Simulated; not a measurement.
`CN[SiH2][AsH2]`. The species carries charge 0 and has multiplicity 1.

```xyz
12

C     0.9979   -0.4421    1.6021
N     0.5850    0.0383    0.2997
Si   -1.0219   -0.0971   -0.2843
As   -1.1813    0.5220   -2.5560
H     2.0616   -0.6966    1.6030
H     0.4493   -1.3563    1.8436
H     0.8175    0.2743    2.4142
H     1.1496    0.7935   -0.0547
H    -2.0369    0.7383    0.4309
H    -1.4454   -1.5146   -0.1200
H    -0.5262    1.8703   -2.2803
H     0.1510   -0.1301   -2.8981
```

List the harmonic frequencies (cm⁻¹, unscaled) at PBE0-D4/def2-TZVP. (An estimate is asked.)

The calculation gave: 64, 111, 127, 146, 245, 369, 416, 432, 566, 682, 736, 797, 853, 965, 991, 1102, 1141, 1147, 1403, 1457, 1486, 1514, 2156, 2200, 2209, 2220, 3005, 3072, 3109, 3629.

Is this a minimum?

Yes, all 30 modes are real.

Give the ideal-gas thermochemistry at 298.15 K and 1 bar (rigid rotor, harmonic oscillator; point group C1, symmetry number 1).

Zero-point energy 229.4 kJ/mol; H(298) − E = 252.3 kJ/mol; entropy 367.4 J/(mol·K), of which translation 170.2, rotation 114.2, vibration 83.0; G(298) − E = 142.8 kJ/mol. Modes under 100 cm⁻¹ are hindered rotations or soft bends, so the harmonic entropy is rough.

And at 400, 500, 600, 800 and 1000 K?


```
T (K)  H − E (kJ/mol)  S (J/mol/K)  G − E (kJ/mol)
  400           265.3        404.7           103.5
  500           280.2        437.7            61.3
  600           296.7        467.8            16.0
  800           334.0        521.3           -83.0
 1000           375.7        567.7          -192.0
```

Wall times of runs on this molecule (12 atoms): PBE0-D4/def2-TZVP relaxation, 49 s; PBE0-D4/def2-TZVP vibrational analysis, 3.3 min. They ran on 4 threads of Arm Neoverse V1. The hosts were shared, so the times are rough. The program was a development build.
